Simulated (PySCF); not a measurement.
Unknown compound

An unknown has the formula C5H6N2. Its calculated NMR data are:

$^{1}$H NMR (500 MHz, computed): δ 8.29 (s, 1H), 8.24 (d, 1H), 7.18 (m, 1H), 6.94 (d, 1H), 3.36 (br s, 2H).

$^{13}$C{$^{1}$H} NMR (computed): δ 147.0 (C), 144.1 (CH), 139.6 (CH), 128.5 (CH), 122.8 (CH).

[PySCF: NMR shieldings at PBE0/pcSseg-1/GIAO; structure optimised with GFN2-xTB; averaged over atoms made equivalent by symmetry, fast rotation or ring inversion; single conformer; non-relativistic Hamiltonian; isolated molecule]

δ = σ(ref) − σ, references computed at the same level: $^{1}$H (σref 31.72), $^{13}$C (σref 186.93) against TMS.

Question: What is the structure?

Answer: 
The formula gives 4 degrees of unsaturation (1 ring in the answer). 5 carbon signals for 5 carbons: no two carbons are equivalent. Carbon types of the structure: 1 × C, 4 × CH, leaving 2 H on heteroatoms. δC 147.0: aromatic carbon bearing nitrogen; an ipso carbon deshielded by its heteroatom. δC 144.1, 139.6: aromatic CH next to a ring nitrogen. δC 128.5, 122.8: aromatic CH. δH 8.29, 8.24: hydrogen on an aromatic CH next to a ring nitrogen; ring current plus the neighbouring ring nitrogen. δH 7.18, 6.94: hydrogen on an aromatic CH. δH 3.36: hydrogen on an aniline-type nitrogen; labile proton, position sensitive to the medium.

The compound is SMILES Nc1cccnc1.

The data come from this structure; uniqueness wasn't tested.

OH/NH shifts are gas-phase values; hydrogen bonding in solution moves them, usually downfield. Shifts are as computed. Against solution values, carbons near 30 ppm lie about +3 ppm off and those near 130 ppm about +5 ppm. Of 246 compounds with measured shifts, 49 miss one by over three times the rms of a fit or turn the order of signals round; such compounds aren't used in these exercises. Multiplicities follow the n + 1 count of equivalent neighbours, as no J values were calculated; m marks all less simple cases, F and P coupling included.

The PBE0/pcSseg-1 NMR shielding run behind this (13 atoms in its input) took 15 s on one thread (processor not recorded).
